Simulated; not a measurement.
Reactions of C₃H₂F₄, SMILES `FC=CC(F)(F)F`.

Gas-phase electronic energies from the program, PBE0-D4/def2-TZVP geometries. CCSD(T)/CBS adds triple-zeta CCSD(T) − MP2 to the extrapolated MP2 energy (def2 sets, frozen cores). This one scheme is used for every species. Double bonds are as drawn, so ΔE can hold a change between cis and trans. For Br, Ge outer-core shells are correlated without core-valence functions, which leaves a few kJ/mol of doubt a bond. Scalar relativity is left out up to krypton. One conformer a species, not always the lowest.

| reaction | CCSD/CBS(def2) (eV) | CCSD(T)/CBS(def2) (eV) |
| --- | --- | --- |
| `F/C=C/C(F)(F)F` + `C=CS` → `C=CSC(F)(F)F` + `C=CF` | 0.36 | 0.33 |
| `F/C=C/C(F)(F)F` + CH₃OH → `CO/C=C/F` + `FC(F)F` | 0.46 | 0.45 |
| `F/C=C/C(F)(F)F` + HBr → `F/C=C/Br` + `FC(F)F` | 0.42 | 0.41 |
| `F/C=C/C(F)(F)F` + `[OH][GeH2][F]` → `[F][GeH2][O]C(F)(F)F` + `C=CF` | -0.01 | 0.01 |

Largest T1 diagnostic: 0.013, for `C=CSC(F)(F)F`.

Wall times of runs on species here: PBE0-D4/def2-TZVP vibrational analysis (8 runs), 3.5 to 92 s each. They ran on 2 to 4 threads of various AMD EPYC, Arm Neoverse and Intel Xeon processors (where recorded), plus one NVIDIA H100 GPU for one of the runs. Some shared hosts and GPUs; development build.
